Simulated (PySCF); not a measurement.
## A series of derivatives of CC(=O)C1CC1[SiH3]

Parent skeleton `[CH3:1][C:2](=[O:3])[CH:4]1[CH2:5][CH:6]1[SiH3:7]`; one hydrogen on atom 6 is replaced by X. Hydrogens on one atom are averaged.

No solvent model, non-relativistic Hamiltonian, single conformer, averaged over atoms made equivalent by symmetry, fast rotation or ring inversion. Geometry: GFN2-xTB; shielding tensors at PBE0/pcSseg-1 (GIAO); PySCF 2.14.0 with density-fitted response routines.

References, each an isolated molecule treated in the same way: TMS for 13C (186.93 ppm) and 29Si (349.16 ppm) and 1H (31.72 ppm); 17O (336.08 ppm) vs H2O.

Known members:
```csv
X,C1,C2,O3,C4,C5,C6,Si7,H(C1),H(C4)
OCHO,36.0,205.1,659.3,33.8,21.5,56.7,-74.4,2.38,1.96
CH2CN,36.3,212.3,639.4,30.3,24.0,17.9,-55.4,2.59,2.00
CH2SiH3,32.6,217.7,591.1,35.6,37.3,19.7,-60.8,2.40,1.62
CH3,32.7,217.4,592.2,36.2,32.7,16.7,-61.3,2.35,1.57
CHCl2,36.3,211.9,633.9,36.5,24.4,32.9,-59.0,2.44,2.17
```

Four more derivatives gave (δ, ppm):
```
compound    C1     C2     O3    C4    C5    C6    Si7  H(C1)  H(C4)
       1  33.1  216.7  599.9  37.5  33.6  10.1  -57.0   2.43   2.18
       2  36.1  209.2  657.6  33.7  21.3  29.4  -52.3   2.30   2.12
       3  35.4  209.3  652.8  31.8  24.6  25.4  -53.2   2.36   2.06
       4  35.7  210.7  643.0  30.1  26.4  23.4  -53.4   2.42   1.74
```

Problem. Their substituents are C2H5, SSiH3, ethynyl, isopropenyl. Which is which?

Solution. 1: X = ethynyl (C#C[C@@]1([SiH3])C[C@@H]1C(C)=O); 2: X = isopropenyl (C=C(C)[C@@]1([SiH3])C[C@H]1C(C)=O); 3: X = SSiH3 (CC(=O)[C@@H]1C[C@]1([SiH3])S[SiH3]); 4: X = C2H5 (CC[C@@]1([SiH3])C[C@H]1C(C)=O).

Unscaled 17O shifts of doubly bonded oxygen tend to come out too high, by tens of ppm or more. Experimental scales use liquid or dissolved standards, which lie at an offset from isolated H2O (liquid H2O: subtract about 36 ppm).

Timing: 9 timed runs behind this (PBE0/pcSseg-1 NMR shielding; inputs of 19 to 24 atoms) needed 65 s to 2.4 min of wall time each (median 1.7 min), on one thread of various Arm Neoverse and Intel Xeon processors. The hosts were shared with other jobs.
